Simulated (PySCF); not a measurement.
Choosing a molecule for a target property.

Species are written as SMILES; each is one conformer at its optimised geometry, gas phase, non-relativistic unless stated; the electronic structure was computed with PySCF and density fitting.

Dipoles, sizes and rotational constants follow the conformer. The torsions of the flexible species, by atom-mapped SMILES:
- `[CH2:1]=[CH:2][SiH2:3][S:4][Si:5]([CH3:6])([CH3:7])[CH3:8]`: C1–C2–Si3–S4 -142°, C2–Si3–S4–Si5 154°, Si3–S4–Si5–C6 -72°
- `[F:1][CH:2]([F:3])[C@@:4]12[C@H:5]3[CH2:6][C@@H:7]1[C@@H:8]2[CH2:9]3`: F1–C2–C4–C5 -59°
- `[CH2:1]=[CH:2][C@@H:3]([CH2:4][CH3:5])[C@@H:6]([CH3:7])[NH:8][CH3:9]`: C1–C2–C3–C4 116°, C2–C3–C4–C5 -68°, C2–C3–C6–C7 56°, C3–C6–N8–C9 162°
- `[H][P:3]([CH:2]=[CH2:1])([CH3:4])([CH2:5][CH3:6])[CH2:7][CH3:8]`: C1–C2–P3–C4 -56°, C2–P3–C5–C6 -149°, C2–P3–C7–C8 82°
- `[CH3:1]/[N:2]=[CH:3]/[CH2:4][C@H:5]([CH3:6])[CH:7]([CH3:8])[CH3:9]`: N2–C3–C4–C5 126°, C3–C4–C5–C6 -65°, C4–C5–C7–C8 -165°
- `[CH3:1][N+:2]1([CH3:3])[CH2:4][CH:5]([C:6]([F:7])([F:8])[F:9])[CH2:10]1`: C4–C5–C6–F7 -70°
- `[CH3:1][CH2:2][CH2:3][P:4]([CH3:5])[CH:6]([CH3:7])[CH3:8]`: C1–C2–C3–P4 175°, C2–C3–P4–C5 77°, C3–P4–C6–C7 77°
- `[CH2:1]=[CH:2][CH2:3][C:4]1([CH3:5])[CH2:6][CH2:7]1`: C1–C2–C3–C4 122°, C2–C3–C4–C5 -65°

**Question.** Wanted: dipole moment below 0.7 D (PBE0/pcSseg-1) and HOMO energy above -6.6 eV (PBE0/pcSseg-1), at GFN2-xTB geometries. Which candidate meets both?
A. `FC(F)[C@@]12[C@H]3C[C@@H]1[C@@H]2C3`
B. `C=C[C@@H](CC)[C@@H](C)NC`
C. `C=C[PH](C)(CC)CC`
D. `C[Si](C)(S[SiH2]C=C)C`

**Answer.** C. Computed values:
| species | dipole moment | HOMO energy |
| --- | --- | --- |
| C=C[PH](C)(CC)CC | 0.31 D | -5.74 eV |
| C=C[C@@H](CC)[C@@H](C)NC | 1.12 D | -6.20 eV |
| C[Si](C)(S[SiH2]C=C)C | 1.64 D | -6.92 eV |
| FC(F)[C@@]12[C@H]3C[C@@H]1[C@@H]2C3 | 2.33 D | -7.64 eV |

**Question.** Wanted: HOMO–LUMO gap between 7.5 eV and 8.6 eV (PBE0/pcSseg-1) and smallest rotational constant above 1.1 GHz (GFN2-xTB), at GFN2-xTB geometries. Which candidate meets both?
A. `C=C[SiH2]S[Si](C)(C)C`
B. `CCCP(C)C(C)C`
C. `FC([C@]12[C@H]3[C@@H]2C[C@@H]1C3)F`
D. `C=C[PH](C)(CC)CC`
E. `C/N=C/C[C@H](C)C(C)C`
F. `C=CCC1(C)CC1`
G. `[N+]1(C)(CC(C(F)(F)F)C1)C`

**Answer.** F. Computed values:
| species | HOMO–LUMO gap | smallest rotational constant |
| --- | --- | --- |
| C=C[PH](C)(CC)CC | 5.57 eV | 1.006 GHz |
| C=C[SiH2]S[Si](C)(C)C | 6.44 eV | 0.545 GHz |
| C/N=C/C[C@H](C)C(C)C | 7.21 eV | 0.641 GHz |
| CCCP(C)C(C)C | 7.69 eV | 0.726 GHz |
| C=CCC1(C)CC1 | 7.90 eV | 1.512 GHz |
| FC([C@]12[C@H]3[C@@H]2C[C@@H]1C3)F | 9.22 eV | 1.186 GHz |
| [N+]1(C)(CC(C(F)(F)F)C1)C | 10.79 eV | 0.815 GHz |

Timing: 8 timed runs behind this (PBE0/pcSseg-1 NMR shielding; inputs of 17 to 26 atoms) took 18 s to 1.9 min of wall time each (median 47 s), on one thread of various Arm Neoverse and Intel Xeon processors (where recorded). Some hosts were shared with other jobs.
